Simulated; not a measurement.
A set of 12 reactions (substitution), with CCSD(T)/CBS values in kJ/mol:

| reaction | ΔE |
| --- | --- |
| `C#[C][SnH2][Cl]` + `[OH][GeH2][SiH3]` → `C#C[O][GeH2][SiH3]` + `[Cl][SnH3]` | 97.1 |
| `CC(F)[SiH2]N` + `B[NH][GeH3]` → `B[N](C)[GeH3]` + `N[SiH2]CF` | 43.2 |
| `C=CCC1CO1` + `O[SiH2][SeH]` → `C=C[Se][SiH2]O` + `CC1CO1` | 3.8 |
| `CB(F)[SeH]` + `O[SiH2]N[SiH3]` → `CN([SiH3])[SiH2]O` + `FB[SeH]` | 96.1 |
| `C#[C][SnH3]` + `[OH][GeH2][SiH3]` → `C#C[O][GeH2][SiH3]` + `[SnH4]` | 97.4 |
| `[CH3][SnH2][SiH3]` + `[SH][SnH]([Cl])[Cl]` → `C[S][SnH]([Cl])[Cl]` + `[SiH3][SnH3]` | 34.1 |
| `CC[C@@H](C)[C@H](C)CC` + `O=CCO` → `COCC=O` + `CCC(C)C(C)C` | 55.8 |
| `C[O][Al]([F])[F]` + `CC[Si]S` → `CC[Si]SC` + `[OH][Al]([F])[F]` | -49.7 |
| `CC(O)=S` + `O[SiH3]` → `OC(=S)O[SiH3]` + CH₄ | -10.8 |
| `NCOCO` + `C#CN` → `C#CNCN` + `OCO` | -21.2 |
| `C[NH][Al]([CH3])[Cl]` + `[F][Sn][SH]` → `C[S][Sn][F]` + `C[NH][AlH][Cl]` | 58.4 |
| `C=CC(=C)CF` + `C#CCO` → `C#CCOC=C` + `C=CCF` | 44.4 |

Isolated molecules relaxed with PBE0-D4/def2-TZVP; ΔE leaves out vibrations. CCSD(T)/CBS is the MP2 limit (def2-TZVPP, def2-QZVPP) plus CCSD(T) − MP2 in def2-TZVPP, frozen cores. This one scheme is used for every species. Functionals use def2-TZVPP. B3LYP here is the variant with VWN-RPA as its local correlation; programs differ in this. def2 core potentials past Kr. For Ge, Se, Sn outer-core shells are correlated without core-valence functions, which leaves a few kJ/mol of doubt a bond. Scalar relativity is left out up to krypton. Each species was taken in one conformer, which may not be the lowest.

(1) Give the mean, mean absolute and largest difference (level minus CCSD(T)/CBS, kJ/mol) for: PBE0-D4, B3LYP-D4, ωB97X-V, ωB97M-V, B2PLYP, r2SCAN, B3LYP, MP2/def2-TZVPP, SCS-MP2/def2-TZVPP, HF/def2-QZVPP, SCS-MP2/def2-QZVPP, HF/CBS(def2), MP2/CBS(def2), CCSD/CBS(def2). (An estimate is asked.)

The largest T1 diagnostic in the set is 0.017, for `CC(O)=S` (customary mark 0.02).

CCSD(T)/CBS is a level of theory with its own doubt, and the functionals carry their triple-zeta basis error, so these figures describe this set and don't rank the functionals.

## Answers

(1) The program gave:
```tsv
level	mean	mean absolute	largest
PBE0-D4	-6.2	6.8	-28.0
B3LYP-D4	-7.1	8.5	-26.5
ωB97X-V	-5.0	7.5	-20.6
ωB97M-V	-3.5	6.4	-17.9
B2PLYP	-3.0	4.6	-11.9
r2SCAN	-5.0	7.6	-23.8
B3LYP	-4.4	7.5	-22.0
MP2/def2-TZVPP	-0.4	2.4	-5.3
SCS-MP2/def2-TZVPP	-0.9	2.2	-4.9
HF/def2-QZVPP	-0.4	8.6	27.7
SCS-MP2/def2-QZVPP	-0.1	1.9	4.0
HF/CBS(def2)	-0.4	8.6	27.7
MP2/CBS(def2)	0.6	3.4	-8.7
CCSD/CBS(def2)	1.1	1.5	4.6
```

Wall-clock times of runs on species here (4 to 26 atoms): PBE0-D4/def2-TZVPP single point (46 runs), 0.25 to 12 s each on 2 to 6 threads, plus one NVIDIA H100 GPU for 3 of the runs; B97M-V/def2-TZVPP single point (36 runs), 1 to 22 s each on 2 to 6 threads, plus one NVIDIA H100 GPU for 2 of the runs; MP2/def2-QZVPP single point (35 runs), 4 to 40 s each on 2 to 6 threads, plus one NVIDIA H100 GPU for 5 of the runs; PBE0-D4/def2-TZVP vibrational analysis (32 runs), 1.7 s to 6.8 min each on 2 to 4 threads, plus one NVIDIA H100 GPU for 2 of the runs. They ran on various AMD EPYC, Arm Neoverse and Intel Xeon processors (where recorded). Some hosts and some GPUs were shared, and the program was a development build.
